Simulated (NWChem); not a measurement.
System: GaH$_{3}$O$_{2}$F$_{2}$; SMILES of its parts O.[OH][Ga]([F])[F]

Input file for NWChem:

```
start job
memory heap 200 mb stack 900 mb global 1100 mb
geometry units angstroms
  Ga     0.109218    -0.061264    -0.143594
  F      0.862374     1.483923     0.175387
  F      0.919296    -1.439894     0.522695
  O     -0.953167    -0.198950    -1.506219
  H     -0.759160    -0.824509    -2.200981
  O     -1.390280     0.356604     1.266774
  H     -2.112209     0.799964     0.801179
  H     -1.067507     0.929972     1.975554
end
basis spherical
  * library def2-svp
end
dft
  xc xpbe96 cpbe96
  disp vdw 4
  iterations 150
end
driver
  maxiter 120
end
task dft optimize
task dft freq
```

The level has its own optimisation; frequencies are unscaled. Brackets give each atom's bonded neighbours.

**Question.** What results follow from this input? (PBE-D3(BJ)/def2-SVP.) Quantities: r Ga–O [Ga(FFOO)–O(GaH)] (Å); r Ga–O [Ga(FFOO)–O(GaHH)] (Å); r H–O [H(O)–O(GaH)] (Å); highest harmonic frequency (cm⁻¹); lowest (cm⁻¹); zero-point energy (kcal/mol); dipole (D).

**Answer.** r Ga–O [Ga(FFOO)–O(GaH)] (Å): 1.815
r Ga–O [Ga(FFOO)–O(GaHH)] (Å): 2.097
r H–O [H(O)–O(GaH)] (Å): 0.974
highest harmonic frequency (cm⁻¹): 3749
lowest (cm⁻¹): 42
zero-point energy (kcal/mol): 26.1
dipole (D): 3.57
